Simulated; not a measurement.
Values are calculated unless marked as measured or tabulated.
Q: All-electron atom: Bk in [Rn] 5f9 7s2. Code: a radial shooting solver on a logarithmic mesh with Libxc functionals. Model: Dirac Kohn-Sham, OLYP, spin-unpolarised, spherical densities, finite nucleus; open shells fill j = l - 1/2 first; Fermi nuclear charge, rms radius 5.82 fm (estimated from 0.836 A^(1/3) + 0.57 fm). Some entries of the table are withheld. Estimate them.

orbital  occ.  eigenvalue (hartree)  r(max) (bohr)  <r^2> (bohr^2)
1s1/2       2             -4839.383       0.007363       0.0002250
2s1/2       2             -922.8397        0.04472        0.003282
2p1/2       2             -892.7409        0.03138        0.002229
2p3/2       4             -709.1892        0.04098        0.003387
3s1/2       2             -236.9046         0.1266         0.02127
3p1/2       2             -222.9015            (1)         0.01897
3p3/2       4             -180.0114            (2)         0.02502
3d3/2       4             -157.8134         0.1038         0.01863
3d5/2       6             -149.3748         0.1088         0.02023
4s1/2       2             -62.15861         0.2809             (3)
4p1/2       2             -55.69028         0.2761         0.09644
4p3/2       4             -44.19998         0.3123          0.1227
4d3/2       4             -33.91613         0.2991          0.1203
4d5/2       6             -31.84079         0.3093          0.1284
4f5/2       6                   (4)         0.2595          0.1183
4f7/2       8                   (5)         0.2639          0.1221
5s1/2       2             -14.06802         0.5752          0.4050
5p1/2       2             -11.44375         0.5882          0.4340
5p3/2       4              -8.54951         0.6613          0.5532
5d3/2       4                   (6)         0.7047          0.6801
5d5/2       6                   (7)         0.7280          0.7303
6s1/2       2              -1.98213          1.215           1.985
6p1/2       2              -1.21385          1.320           2.499
6p3/2       4              -0.76700          1.533           3.514
5f5/2       6              -0.15367         0.8886             (8)
7s1/2       2              -0.13145          3.366           19.03
5f7/2       3              -0.10001         0.9075             (9)
7p1/2       0              -0.04171          4.554           44.82
6d3/2       0                  (10)          2.271           19.64
6d5/2       0                  (11)          2.509           30.20

A: 
(1) 3p1/2 r(max) (bohr): 0.1167
(2) 3p3/2 r(max) (bohr): 0.1356
(3) 4s1/2 <r^2> (bohr^2): 0.09748
(4) 4f5/2 eigenvalue (hartree): -18.28071
(5) 4f7/2 eigenvalue (hartree): -17.71530
(6) 5d3/2 eigenvalue (hartree): -4.69533
(7) 5d5/2 eigenvalue (hartree): -4.26435
(8) 5f5/2 <r^2> (bohr^2): 1.884
(9) 5f7/2 <r^2> (bohr^2): 2.099
(10) 6d3/2 eigenvalue (hartree): -0.03303
(11) 6d5/2 eigenvalue (hartree): -0.01925

Time and hardware: the run behind this took 0.31 s of wall time on one thread (processor not recorded).
